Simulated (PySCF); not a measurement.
Symmetry of computed structures. Computed with PBE0/pcSseg-1 in PySCF (dipole) on a GFN2-xTB geometry, gas phase. The symmetry is that of the one conformer found, every atom within 0.08 Å of its image; none is proved a minimum here.

(1) What symmetry has `[CH3:1][C:2]([CH3:3])([CH3:4])[c:5]1[cH:6][cH:7][p:8][cH:9][n:10]1`?

(2) `[cH:1]1[cH:2][cH:3][c:4]2[cH:5][p:6][cH:7][cH:8][c:9]2[cH:10]1`: symmetry, top, dipole?

(3) Point group, rotor type and polarity of `CC(C)(C)c1cpccn1`?

## Answers

(1) Cs; near-prolate asymmetric top; symmetry number 1; 2 operations, which sort the 22 atoms into 17 sets; dipole 1.93 D, in the ab plane, which is the mirror; A, B, C = 2487, 743.6, 654.6 MHz; heavy atoms equivalent by symmetry: C1/C4.

(2) Cs; asymmetric top; symmetry number 1; 2 operations, which sort the 17 atoms into 17 sets; dipole 2.02 D, in the ab plane, which is the mirror; A, B, C = 2851, 920.2, 695.6 MHz; heavy atoms equivalent by symmetry: none.

(3) Cs; asymmetric top; symmetry number 1; 2 operations, which sort the 22 atoms into 17 sets; dipole 0.41 D, in the ab plane, which is the mirror.

Timing: 3 timed runs behind this (PBE0/pcSseg-1 NMR shielding; inputs of 17 to 22 atoms) took 46 s to 3.5 min of wall time each, on one thread of Arm Neoverse V1 (where recorded). Some hosts were shared with other jobs.
